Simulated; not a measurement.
Ionisation of the thorium ion Th3+, [Rn] 5f1, to [Rn] as the strength of local exchange is varied. All-electron calculation, Dirac Kohn-Sham, Slater X-alpha exchange (alpha = 2/3 is LDA exchange), no correlation, spin-unpolarised, spherical densities, point nucleus; open shells are shared between the two j in proportion to 2j + 1. Program: a radial shooting solver on a logarithmic mesh with Libxc functionals.

alpha  E(Th3+) (hartree)  exchange (hartree)  IE (eV)  -e of the level emptied (eV)  <r> of it (bohr)
0.589        -26461.5455           -384.5438   25.979                19.432 (5f7/2)             1.676
0.667        -26512.5185           -436.3015   27.666                20.934 (5f7/2)             1.621
0.786        -26590.4727           -515.6391   30.350                23.355 (5f7/2)             1.550
0.903        -26667.3376           -594.0833   33.112                25.875 (5f7/2)             1.491
0.943        -26693.6664           -621.0018   34.084                26.767 (5f7/2)             1.473
0.956        -26702.2287           -629.7613   34.402                27.060 (5f7/2)             1.467

NIST Atomic Spectra Database: 28.65 eV (measured). The Delta-SCF value meets it near alpha = 0.71. Spin polarisation and multiplet splitting are left out, so open shells lie too high by an amount that depends on their filling. Sharing an open shell by 2j + 1 raises it above the true ground level by a part of the spin-orbit splitting, which enters the differences from NIST.

Beside tabulated values, note that spin-unpolarised runs miss the spin-polarisation part of the exchange energy of open shells.

Cost: 12 timed runs behind this needed 0.16 to 0.2 s of wall time each (median 0.17 s), on one thread (processor not recorded).
